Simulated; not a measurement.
Computed with an electronic-structure code on PBE0-D4/def2-TZVP structures; ΔE is electronic, products minus reactants. CCSD(T)/CBS is the MP2 limit (def2-TZVPP, def2-QZVPP) plus CCSD(T) − MP2 in def2-TZVPP, frozen cores. Each species was taken in one conformer, which may not be the lowest.

Reaction (isomerisation): `C/C=C(\O)[SiH3]` → `OC1([SiH3])CC1`

`C/C=C(\O)[SiH3]`:

Cartesian coordinates in Å:
```
C 0.919 0.215 1.948
C 0.759 0.098 0.472
C -0.402 -0.050 -0.172
O -1.570 -0.086 0.551
Si -0.466 -0.156 -2.035
H 1.346 1.186 2.219
H 1.605 -0.549 2.328
H -0.037 0.108 2.461
H 1.656 0.140 -0.138
H -2.303 -0.332 -0.016
H -1.184 1.017 -2.607
H -1.237 -1.368 -2.437
H 0.913 -0.223 -2.574
```

`OC1([SiH3])CC1`:

Cartesian coordinates in Å:
```
O 0.798 1.255 1.000
C 0.138 0.298 0.205
Si 0.340 -1.472 0.773
C -1.180 0.770 -0.324
C -0.022 0.628 -1.258
H 1.743 1.177 0.837
H -0.352 -2.379 -0.183
H -0.226 -1.662 2.133
H 1.789 -1.820 0.809
H -1.458 1.774 -0.028
H -2.002 0.068 -0.392
H 0.459 1.541 -1.589
H -0.026 -0.178 -1.982
```

```csv
species,HF/def2-TZVPP energy (Eh)
`C/C=C(\O)[SiH3]`,-482.11598
`OC1([SiH3])CC1`,-482.09446
```

(1) Work out ΔE.

Largest T1 diagnostic among the species: 0.012.

Results:

(1) ΔE = (-482.09446) − (-482.11598) = 0.02152 Eh = +56.5 kJ/mol. CCSD(T)/CBS gives +48.7 kJ/mol.

From PBE to PBE0 (25 % exact exchange), in def2-TZVPP and without D4, ΔE moves by −8.4 kJ/mol. In def2-TZVPP, CCSD(T) changes the Hartree–Fock value by −9.0 kJ/mol (the triples alone add +1.9 kJ/mol) and MP2 changes it by −17.7 kJ/mol.

Wall-clock times of runs on species here (13 atoms): PBE0-D4/def2-TZVPP single point (2 runs), 2.2 to 3.2 s each; MP2/def2-QZVPP single point (2 runs), 20 to 27 s each; PBE0-D4/def2-TZVP relaxation (2 runs), 18 to 38 s each; CCSD(T)/def2-TZVPP single point (2 runs), 1.8 to 3.3 min each. They ran on 4 threads of Arm Neoverse V1 or Intel Xeon Platinum 8488C. The hosts were shared, and the program was a development build.
